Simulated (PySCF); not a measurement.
**Spin-rotation constants: SMILES C/C(=C\[O][GeH3])CN, C$_{4}$H$_{11}$GeNO**

Cartesian coordinates in Å; atom numbers follow the order of the lines, from 1:
```xyz
18

C    -0.0923   -1.4894   -0.6589
C    -0.5184   -0.1128   -0.2369
C     0.3284    0.8176    0.1856
O     1.6787    0.7326    0.3185
Ge    2.9883   -0.1314   -0.4430
C    -2.0021    0.1614   -0.2814
N    -2.3183    1.5697   -0.1167
H    -0.9283   -2.0369   -1.0869
H     0.7057   -1.4417   -1.4048
H     0.2840   -2.0504    0.1975
H    -0.0436    1.7784    0.5184
H     4.1301    0.5766    0.2031
H     2.9702   -1.5999   -0.1173
H     2.9637    0.0733   -1.9355
H    -2.3987   -0.2599   -1.2245
H    -2.4852   -0.3808    0.5412
H    -1.9471    2.1022   -0.8966
H    -3.3241    1.6977   -0.1030
```

Method: GIAO PBE/pcSseg-1 magnetisability, rotational g tensor and spin-rotation constants, non-relativistic, gas phase (PySCF 2.14.0). Geometry: GFN2-xTB.

The calculation is non-relativistic, which matters for the atoms heavier than Zn.

Task: Give the nuclear spin-rotation constants along the inertial axes (H = +C I·J) beside the isotropic shieldings.

Result: Rotational constants 4.6416, 0.7154, 0.6397 GHz. A star marks the isotopologue with that one atom substituted, in its own axes.
```
atom  isotope  Caa (kHz)  Cbb (kHz)  Ccc (kHz)  mean (kHz)  σ (ppm)
  N7      14N      0.185      0.035      0.031       0.084    222.7
  H8       1H     -0.240     -0.024     -0.074      -0.113     30.6
  H9       1H     -0.099     -0.075     -0.034      -0.069     29.3
 H10       1H     -0.374     -0.071     -0.001      -0.148     29.5
 H11       1H     -0.254      0.044     -0.061      -0.090     24.6
 H12       1H     -0.138     -0.018     -0.048      -0.068     26.5
 H13       1H     -0.384      0.011     -0.033      -0.135     25.8
 H14       1H     -0.395     -0.062      0.030      -0.142     26.1
 H15       1H     -0.325     -0.035     -0.016      -0.125     27.7
 H16       1H     -0.304     -0.066      0.007      -0.121     27.8
 H17       1H     -0.509     -0.075     -0.012      -0.199     31.5
 H18       1H      0.121     -0.088     -0.078      -0.015     30.7
  C1     13C*      0.698      0.103      0.092       0.298    165.4
  C2     13C*      1.982      0.222      0.102       0.768     66.6
  C3     13C*      2.073      0.258      0.146       0.826     35.3
  O4     17O*     -0.958     -0.116     -0.009      -0.361    241.4
 Ge5    73Ge*     -1.231     -0.223     -0.210      -0.555   1344.1
  C6     13C*      0.985      0.131      0.138       0.418    127.2
```
For the geometry as given, no vibrational averaging.

Task: How do the rotational constants and the g tensor change when H8, H9, H10, H11, H12, H13, H14, H15, H16, H17, H18 are replaced by deuterium?

Result: Constants 3.6033, 0.6381, 0.5666 GHz; g -0.0383, -0.0039, -0.0031, against -0.0490, -0.0043, -0.0035 before.

Time and hardware: the PySCF run behind this (18 atoms in its input) took 57 s of wall time on one thread of Arm Neoverse V1, with a peak memory of 0.71 GiB. The host was shared with other jobs.
